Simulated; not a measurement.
Consider the formal hydrolysis of a Zn–N bond: `[NH2][Zn][N]1C[SiH2]1` + H₂O → `[NH2][Zn][OH]` + `C1N[SiH2]1`.

Computed with an electronic-structure code on PBE0-D4/def2-TZVP structures; ΔE is electronic, products minus reactants. CCSD(T)/CBS adds triple-zeta CCSD(T) − MP2 to the extrapolated MP2 energy (def2 sets, frozen cores). This one scheme is used for every species. DFT in def2-TZVPP. HSE06 is defined as in plane-wave codes. Scalar relativity is left out up to krypton. Each species was taken in one conformer, which may not be the lowest.

`[NH2][Zn][N]1C[SiH2]1`:

```xyz
11

N    -1.720   -2.603   -0.647
Zn   -0.765   -1.127   -0.207
N     0.214    0.343    0.132
C     1.095    1.224   -0.688
Si    0.852    1.591    1.086
H    -1.442   -3.476   -0.223
H    -2.727   -2.534   -0.594
H     0.600    1.822   -1.454
H     2.025    0.779   -1.043
H    -0.029    2.695    1.540
H     1.896    1.286    2.095
```

H₂O:

Z-matrix (Å, degrees):
```
O
H 1 0.960
H 1 0.960 2 105.1
```

`[NH2][Zn][OH]`:

Cartesian coordinates in Å:
```
N -0.033 1.440 -0.043
Zn 0.026 -0.347 0.241
O 0.102 -2.039 0.758
H -0.890 1.798 -0.440
H 0.738 1.832 -0.567
H 0.056 -2.684 0.051
```

`C1N[SiH2]1`:

Cartesian coordinates in Å:
```
C -0.777 -0.182 -0.502
N 0.415 0.702 -0.678
Si 0.374 0.019 0.905
H -1.728 0.337 -0.580
H -0.769 -1.138 -1.024
H 1.063 0.431 -1.402
H 1.248 -1.126 1.252
H 0.174 0.958 2.029
```

```tsv
level	ΔE (kJ/mol)	difference from CCSD(T)/CBS
revPBE-D4	-3.2	-3.4
PBE0-D4	0.0	-0.2
r2SCANh-D4	-3.4	-3.6
B2PLYP	-4.3	-4.5
PBE-QIDH	2.2	2.0
revPBE	-10.1	-10.3
HSE06	-3.5	-3.7
SCS-MP2/def2-TZVPP	2.2	2.0
MP2/CBS(def2)	4.7	4.5
CCSD/CBS(def2)	-0.9	-1.1
CCSD(T)/CBS	0.2	0
```

Largest T1 diagnostic among the species: 0.017.

The D4 term adds +6.5 kJ/mol with B3LYP and +3.7 kJ/mol with PBE0; it sums over pairs of atoms, weighted by their polarisabilities, and B3LYP, whose exchange is more repulsive, gets the larger term. From r2SCAN to r2SCAN0 (25 % exact exchange), in def2-TZVPP and without D4, ΔE moves by +4.0 kJ/mol.

CCSD(T)/CBS has its own doubt, a few kJ/mol, so smaller differences from it don't rank the levels.

B3LYP here is the variant with VWN-RPA as its local correlation; programs differ in this.

Wall times of runs on species here (3 to 11 atoms): revPBE-D4/def2-TZVPP single point (4 runs), 0.2 to 1.6 s each on 2 to 4 threads; PBE-D4/def2-TZVPP single point (4 runs), 0.25 to 2.1 s each on 2 to 4 threads; PBE0-D4/def2-TZVPP single point (4 runs), 0.2 to 2.7 s each on 2 to 4 threads; CCSD(T)/def2-TZVPP single point (2 runs), 0.3 to 26 s each on 2 threads; PBE0-D4/def2-TZVP relaxation (4 runs), 0.8 to 36 s each on 2 to 4 threads; PBE0-D4/def2-TZVP vibrational analysis (4 runs), 0.8 s to 3.2 min each on 2 to 4 threads. They ran on Arm Neoverse V1 or Intel Xeon Platinum 8488C (where recorded). Some hosts were shared, so the times are rough. The program was a development build.
